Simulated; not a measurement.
`C#CSCN` and `BSCN` differ in one atom or group.

PBE0-D4/def2-TZVP geometries, multiplicity 1. Each molecule was computed in one conformer, which needn't be the lowest.

```
                                                                                  property  `C#CSCN`
                                                     LUMO energy (ωB97M-V/def2-TZVPP) / eV      1.76
                                            zero-point energy (PBE0-D4/def2-TZVP) / kJ/mol     198.7
                                          size of the dipole moment (B3LYP/def2-TZVPP) / D      1.07
                                                        HOMO energy (PBE0/def2-TZVPP) / eV     -6.55
ideal-gas entropy at 298 K and 1 bar (rigid rotor, harmonic PBE0-D4/def2-TZVP) / J/(mol·K)       328
                                                     HOMO energy (ωB97M-V/def2-TZVPP) / eV     -8.67
```

Question: Give the same properties after the change, and the shifts. (An estimate is asked.)

Answer: The calculation gave: 
| property | `BSCN` | shift |
| --- | --- | --- |
| LUMO energy (ωB97M-V/def2-TZVPP) / eV | 0.89 | -0.87 |
| zero-point energy (PBE0-D4/def2-TZVP) / kJ/mol | 204.2 | 5.5 |
| size of the dipole moment (B3LYP/def2-TZVPP) / D | 2.61 | 1.54 |
| HOMO energy (PBE0/def2-TZVPP) / eV | -7.30 | -0.75 |
| ideal-gas entropy at 298 K and 1 bar (rigid rotor, harmonic PBE0-D4/def2-TZVP) / J/(mol·K) | 315 | -13 |
| HOMO energy (ωB97M-V/def2-TZVPP) / eV | -9.64 | -0.97 |

With PBE0 the HOMO falls by 0.75 eV and the LUMO falls by 0.80 eV, so the gap narrows by about 0.05 eV. PBE moves the HOMO by -0.45 eV and ωB97M-V by -0.97 eV. Dipoles are sizes alone; their direction can turn.

B3LYP here is the variant with VWN-RPA as its local correlation; programs differ in this.

Positive LUMOs are unbound, so they and the gaps depend on the basis.

Wall times of runs on species here (10 atoms): PBE0-D4/def2-TZVPP single point (2 runs), 3 to 3.4 s each; B97M-V/def2-TZVPP single point (2 runs), 6 to 12 s each; wB97M-V/def2-TZVPP single point (2 runs), 10 to 14 s each; PBE0-D4/def2-TZVP relaxation (2 runs), 34 to 71 s each; PBE0-D4/def2-TZVP vibrational analysis (2 runs), 2.4 min each. They ran on 2 to 4 threads of Arm Neoverse V1 (where recorded). Some hosts were shared, and the program was a development build.
